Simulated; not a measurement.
A set of 12 reactions (substitution), with CCSD(T)/CBS values in kJ/mol:

```tsv
reaction	ΔE
`CCB(S)O[SiH3]` + `CCCO` → `CCCOCC` + `[SiH3]OBS`	73.6
`C=C(O)NC` + `NN` → `CNN` + `C=C(N)O`	-0.6
`C#[C][GeH2][SbH2]` + `N=CO` → `C#COC=N` + `[GeH3][SbH2]`	136.7
`CCC=C(C)C` + `[OH][AlH2]` → `C[O][AlH2]` + `CC=C(C)C`	61.5
`FC[SiH2][SnH3]` + HCl → `ClC[SiH2][SnH3]` + H–F	-46.2
`F[SiH](Cl)C[SiH3]` + H–F → `FC[SiH](F)Cl` + SiH₄	131.3
`C[O][Sn][Cl]` + `CBBO` → `CBBOC` + `[OH][Sn][Cl]`	3.9
`C=C(C)[SiH3]` + `[NH2][Al]([F])[Cl]` → `C[NH][Al]([F])[Cl]` + `C=C[SiH3]`	53.2
`BCC[SiH2]C` + HCl → `C[SiH2]CCCl` + BH₃	57.6
`CC(F)BF` + `[SiH3]S` → `CC(F)S[SiH3]` + `BF`	39.5
`C=CC(=C)F` + NH₃ → `C=CC(=C)N` + H–F	-26.5
`CCCCCl` + `N=C(F)Cl` → `C/N=C(/F)Cl` + `CCCCl`	20.9
```

Gas-phase electronic energies from the program, PBE0-D4/def2-TZVP geometries. CCSD(T)/CBS is the MP2 limit (def2-TZVPP, def2-QZVPP) plus CCSD(T) − MP2 in def2-TZVPP, frozen cores. This one scheme is used for every species. DFT in def2-TZVPP. B3LYP here is the variant with VWN-RPA as its local correlation; programs differ in this. def2 core potentials past Kr. For Ge, Sb, Sn outer-core shells are correlated without core-valence functions, which leaves a few kJ/mol of doubt a bond. Scalar relativity is left out up to krypton. Each species was taken in one conformer, which may not be the lowest.

**Question.** Give the mean, mean absolute and largest difference (level minus CCSD(T)/CBS, kJ/mol) for: B3LYP-D4, ωB97X-V, ωB97M-V, B2PLYP, PBE0, B3LYP, HF/def2-TZVPP, MP2/def2-TZVPP, SCS-MP2/def2-TZVPP, CCSD/def2-TZVPP, CCSD(T)/def2-TZVPP, MP2/def2-QZVPP, MP2/CBS(def2), CCSD/CBS(def2). (Best estimate.)

**Answer.** The program gave:
```
             level  mean  mean absolute  largest
          B3LYP-D4  -3.3            7.5    -19.5
           ωB97X-V  -2.0            6.6    -18.2
           ωB97M-V  -0.3            4.7    -11.8
            B2PLYP  -2.0            6.5    -17.1
              PBE0  -1.4            6.4    -17.3
             B3LYP  -3.3           11.4    -29.7
     HF/def2-TZVPP  -2.4           12.1    -32.5
    MP2/def2-TZVPP   0.9            3.5      8.4
SCS-MP2/def2-TZVPP  -1.0            2.5     -6.0
   CCSD/def2-TZVPP   0.4            3.6      9.9
CCSD(T)/def2-TZVPP  -0.1            2.4      6.9
    MP2/def2-QZVPP   0.8            4.8     11.8
     MP2/CBS(def2)   0.9            5.9     14.1
    CCSD/CBS(def2)   0.5            1.5      4.2
```

The largest T1 diagnostic in the set is 0.017, for `C[O][Sn][Cl]` (customary mark 0.02).

CCSD(T)/CBS is a level of theory with its own doubt, and the functionals carry their triple-zeta basis error, so these figures describe this set and don't rank the functionals.

Wall times of runs on species here (2 to 18 atoms): PBE0-D4/def2-TZVPP single point (45 runs), 0.15 to 6 s each on 2 to 4 threads, plus one NVIDIA H100 GPU for 3 of the runs; B97M-V/def2-TZVPP single point (35 runs), 0.45 to 16 s each on 2 to 4 threads, plus one NVIDIA H100 GPU for one of the runs; PBE0-D4/def2-TZVP relaxation (45 runs), 0.65 to 74 s each on 2 to 4 threads, plus one NVIDIA H100 GPU for 4 of the runs; PBE0-D4/def2-TZVP vibrational analysis (34 runs), 1.2 s to 4.1 min each on 2 to 4 threads. They ran on various AMD EPYC, Arm Neoverse and Intel Xeon processors (where recorded). Some hosts and some GPUs were shared with other jobs. The program was a development build.
